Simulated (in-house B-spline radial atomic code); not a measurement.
Inner levels of radon as electrons are removed. A shift is the extra binding of the orbital against the neutral atom ([Xe] 4f14 5d10 6s2 6p6). The density at the nucleus is averaged over the nuclear charge. Computed with an all-electron radial atomic-structure program (B-spline basis): Dirac-Hartree-Fock, jj configuration that fills j = l - 1/2 first, finite nuclei.

A number in brackets counts the electrons of a j subshell.

```json
{"ion": "Rn72+", "configuration": "[Ne] 3s2 3p1/2(2)", "shift of 1s1/2 (eV)": "6546.16", "radius of 1s1/2 (bohr)": "0.015035", "Σ<r²> (bohr²)": "0.13212", "change of density at nucleus (bohr⁻³)": "-4000.47"}
{"ion": "Rn73+", "configuration": "[Ne] 3s2 3p1/2(1)", "shift of 1s1/2 (eV)": "?", "radius of 1s1/2 (bohr)": "?", "Σ<r²> (bohr²)": "?", "change of density at nucleus (bohr⁻³)": "?"}
{"ion": "Rn74+", "configuration": "[Ne] 3s2", "shift of 1s1/2 (eV)": "7083.04", "radius of 1s1/2 (bohr)": "0.015029", "Σ<r²> (bohr²)": "0.084797", "change of density at nucleus (bohr⁻³)": "-11280.5"}
{"ion": "Rn75+", "configuration": "[Ne] 3s1", "shift of 1s1/2 (eV)": "7325.23", "radius of 1s1/2 (bohr)": "0.015028", "Σ<r²> (bohr²)": "0.058752", "change of density at nucleus (bohr⁻³)": "-71054.9"}
{"ion": "Rn76+", "configuration": "[He] 2s2 2p6", "shift of 1s1/2 (eV)": "7569.21", "radius of 1s1/2 (bohr)": "0.015027", "Σ<r²> (bohr²)": "0.033065", "change of density at nucleus (bohr⁻³)": "-131834"}
{"ion": "Rn77+", "configuration": "[He] 2s2 2p1/2(2) 2p3/2(3)", "shift of 1s1/2 (eV)": "?", "radius of 1s1/2 (bohr)": "?", "Σ<r²> (bohr²)": "?", "change of density at nucleus (bohr⁻³)": "?"}
{"ion": "Rn78+", "configuration": "[He] 2s2 2p1/2(2) 2p3/2(2)", "shift of 1s1/2 (eV)": "8649.45", "radius of 1s1/2 (bohr)": "0.015014", "Σ<r²> (bohr²)": "0.02411", "change of density at nucleus (bohr⁻³)": "-121450"}
{"ion": "Rn79+", "configuration": "[He] 2s2 2p1/2(2) 2p3/2(1)", "shift of 1s1/2 (eV)": "9196.64", "radius of 1s1/2 (bohr)": "0.015007", "Σ<r²> (bohr²)": "0.019777", "change of density at nucleus (bohr⁻³)": "-116165"}
{"ion": "Rn80+", "configuration": "[He] 2s2 2p1/2(2)", "shift of 1s1/2 (eV)": "9748.55", "radius of 1s1/2 (bohr)": "0.014999", "Σ<r²> (bohr²)": "0.015535", "change of density at nucleus (bohr⁻³)": "-110818"}
{"ion": "Rn81+", "configuration": "[He] 2s2 2p1/2(1)", "shift of 1s1/2 (eV)": "?", "radius of 1s1/2 (bohr)": "?", "Σ<r²> (bohr²)": "?", "change of density at nucleus (bohr⁻³)": "?"}
{"ion": "Rn82+", "configuration": "[He] 2s2", "shift of 1s1/2 (eV)": "11110.8", "radius of 1s1/2 (bohr)": "0.014973", "Σ<r²> (bohr²)": "0.0092965", "change of density at nucleus (bohr⁻³)": "-138500"}
{"ion": "Rn83+", "configuration": "[He] 2s1", "shift of 1s1/2 (eV)": "11669.1", "radius of 1s1/2 (bohr)": "0.014972", "Σ<r²> (bohr²)": "0.0049263", "change of density at nucleus (bohr⁻³)": "-370541"}
{"ion": "Rn84+", "configuration": "1s2", "shift of 1s1/2 (eV)": "12231.1", "radius of 1s1/2 (bohr)": "0.014965", "Σ<r²> (bohr²)": "0.00062313", "change of density at nucleus (bohr⁻³)": "-606527"}
{"ion": "Rn85+", "configuration": "1s1", "shift of 1s1/2 (eV)": "13972", "radius of 1s1/2 (bohr)": "0.014884", "Σ<r²> (bohr²)": "0.00030806", "change of density at nucleus (bohr⁻³)": "-1.96579e+06"}
```

(1) Fill in the row of Rn73+.

(2) Fill in the row of Rn77+.

(3) Fill in the row of Rn81+.

Answers

(1) shift of 1s1/2 (eV): 6813.34; radius of 1s1/2 (bohr): 0.015032; Σ<r²> (bohr²): 0.10825; change of density at nucleus (bohr⁻³): -7587.98.

(2) shift of 1s1/2 (eV): 8106.97; radius of 1s1/2 (bohr): 0.01502; Σ<r²> (bohr²): 0.028539; change of density at nucleus (bohr⁻³): -126673.

(3) shift of 1s1/2 (eV): 10426.1; radius of 1s1/2 (bohr): 0.014986; Σ<r²> (bohr²): 0.012375; change of density at nucleus (bohr⁻³): -124376.

Cost: 15 timed runs behind this took 0.12 to 1.9 s of wall time each (median 0.18 s), on one thread (processor not recorded).
